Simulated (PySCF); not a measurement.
Two-component Hartree-Fock for Es⁶⁸⁺ (einsteinium, charge +68)

Start: [Ar] 3d10 4s2 4p1; 4p3/2 filled at m_j = +3/2. Calculated with PySCF 2.14 in an uncontracted even-tempered set (15 s from 14 bohr⁻², ratio 2.8; 14 p from 18 bohr⁻², ratio 2.8; 8 d from 31 bohr⁻², ratio 2.8; 4 f from 70 bohr⁻², ratio 3): generalised Hartree-Fock with the X2C-1e Hamiltonian and a Gaussian nucleus; one run each with spin-orbit coupling (SO) screened by Boettger's factors, then bare. This is a chosen level, not necessarily the ground level.

| spinor shell | electrons | ε, screened SO (eV) | ε, bare SO (eV) | weight of nominal j (bare SO) | rms radius, bare SO (bohr) |
| --- | --- | --- | --- | --- | --- |
| 1s1/2 | 2 | -143760.8 | -143754.5 | 1.000 | 0.0136 |
| 2s1/2 | 2 | -31419.5 | -31417.5 | 1.000 | 0.0551 |
| 2p1/2 | 2 | -30521.1 | -30643.0 | 1.000 | 0.0456 |
| 2p3/2 | 4 | -24954.0 | -24927.3 | 1.000 | 0.0563 |
| 3s1/2 | 2 | -11259.8 | -11259.3 | 1.000 | 0.140 |
| 3p1/2 | 2 | -10864.8 | -10894.0 | 1.000 | 0.131 |
| 3p3/2 | 4 | -9488.1 | -9481.4 | 1.000 | 0.150 |
| 3d3/2 | 4 | -8912.0 | -8931.5 | 1.000 | 0.129 |
| 3d5/2 | 6 | -8641.1 | -8629.5 | 1.000 | 0.134 |
| 4s1/2 | 2 | -5484.6 | -5484.5 | 1.000 | 0.287 |
| 4p3/2 | 1 | -4870.1 | -4867.7 | 1.000 | 0.293 |

```csv
quantity,screened SO,bare SO
E (hartree),-29692.26634,-29699.22675
M_J,3/2,3/2
⟨J²⟩,3.750,3.750
⟨L²⟩,2.230,2.243
⟨S²⟩,0.980,0.993
```

Each row is a mean over spinors that exchange with the open shell spreads, by up to 19.483 eV (4s1/2).

Breit and QED terms are absent; they matter most for the inner s and p1/2 levels.

Densities and radii are taken from the X2C orbitals without a picture-change correction, which distorts them close to the nucleus.
